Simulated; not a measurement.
A set of 12 reactions (ligand exchange), with CCSD(T)/CBS values in kJ/mol:

```csv
reaction,ΔE
`B[Se][SiH2]C` + `C[SeH]` → `C[SiH2][Se][Se]C` + BH₃,74.6
`FC([SiH3])[SiH2]S` + `C=N` → `C=N[SiH2]S` + `FC[SiH3]`,-46.9
`N[Si](N)(O)Br` + H–F → `N[Si](N)(O)F` + HBr,-50.9
`Cl[SiH](Cl)[O][GeH3]` + CH₃OH → `CO[SiH](Cl)Cl` + `[OH][GeH3]`,18.5
`CB(Cl)O[SiH3]` + H–F → `CB(F)O[SiH3]` + HCl,-50.8
`O=C=[N][InH2]` + H₂S → `[SH][InH2]` + `N=C=O`,-18.7
`BBN` + `[OH][AlH2]` → `BB[O][AlH2]` + NH₃,3.9
`C[SiH2]Cl` + `C=CS` → `C=CS[SiH2]C` + HCl,40.7
`C[BH][GeH2][F]` + `BNC` → `BN(C)BC` + `[F][GeH3]`,-101.9
`N[SiH2]B(F)F` + H–F → `FB(F)F` + `N[SiH3]`,-160.6
`N#[C][GaH][Cl]` + CH₃SH → `C[S][GaH][Cl]` + `C#N`,-58.0
`B[SiH2]C[SiH3]` + H–F → `F[SiH2]C[SiH3]` + BH₃,-154.2
```

Gas-phase electronic energies from the program, PBE0-D4/def2-TZVP geometries. CCSD(T)/CBS adds triple-zeta CCSD(T) − MP2 to the extrapolated MP2 energy (def2 sets, frozen cores). This one scheme is used for every species. Functionals use def2-TZVPP. B3LYP here is the variant with VWN-RPA as its local correlation; programs differ in this. def2 core potentials past Kr. For Br, Ga, Ge, In, Se outer-core shells are correlated without core-valence functions, which leaves a few kJ/mol of doubt a bond. Scalar relativity is left out up to krypton. One conformer a species, not always the lowest.

Task: Give the mean, mean absolute and largest difference (level minus CCSD(T)/CBS, kJ/mol) for: r2SCAN-D4, PBE0-D4, ωB97X-V, B2PLYP, PBE0, B3LYP, HF/def2-TZVPP, MP2/def2-TZVPP, CCSD/def2-TZVPP, CCSD(T)/def2-TZVPP, MP2/def2-QZVPP, HF/CBS(def2), MP2/CBS(def2), CCSD/CBS(def2). (Best estimate.)

Result: Computed: 
| level | mean | mean absolute | largest |
| --- | --- | --- | --- |
| r2SCAN-D4 | -1.9 | 4.0 | -10.1 |
| PBE0-D4 | 1.7 | 4.3 | 13.5 |
| ωB97X-V | -0.9 | 2.9 | -7.1 |
| B2PLYP | -3.5 | 5.5 | -10.9 |
| PBE0 | 1.5 | 4.7 | -11.4 |
| B3LYP | -3.6 | 7.5 | -15.4 |
| HF/def2-TZVPP | -9.3 | 16.8 | -35.2 |
| MP2/def2-TZVPP | -1.5 | 4.0 | -9.0 |
| CCSD/def2-TZVPP | -1.3 | 4.9 | 10.2 |
| CCSD(T)/def2-TZVPP | -0.5 | 3.1 | 7.5 |
| MP2/def2-QZVPP | -1.4 | 3.7 | -8.2 |
| HF/CBS(def2) | -10.0 | 18.2 | -36.1 |
| MP2/CBS(def2) | -1.0 | 4.1 | 8.7 |
| CCSD/CBS(def2) | -0.8 | 2.4 | -3.9 |

The largest T1 diagnostic in the set is 0.018, for `N=C=O` (customary mark 0.02).

CCSD(T)/CBS is a level of theory with its own doubt, and the functionals carry their triple-zeta basis error, so these figures describe this set and don't rank the functionals.

Wall-clock times of runs on species here (2 to 14 atoms): PBE0-D4/def2-TZVPP single point (43 runs), 0.15 to 4.2 s each on 2 to 4 threads, plus one NVIDIA H100 GPU for one of the runs; wB97X-V/def2-TZVPP single point (43 runs), 0.4 to 9.5 s each on 2 to 4 threads, plus one NVIDIA H100 GPU for one of the runs; CCSD(T)/def2-TZVPP single point (43 runs), 0.25 s to 4.2 min each on 2 to 4 threads, plus one NVIDIA H100 GPU for 2 of the runs; PBE0-D4/def2-TZVP vibrational analysis (37 runs), 1.2 s to 3.3 min each on 2 to 4 threads, plus one NVIDIA H100 GPU for one of the runs. They ran on various AMD EPYC, Arm Neoverse and Intel Xeon processors (where recorded). Some hosts and some GPUs were shared with other jobs. The program was a development build.
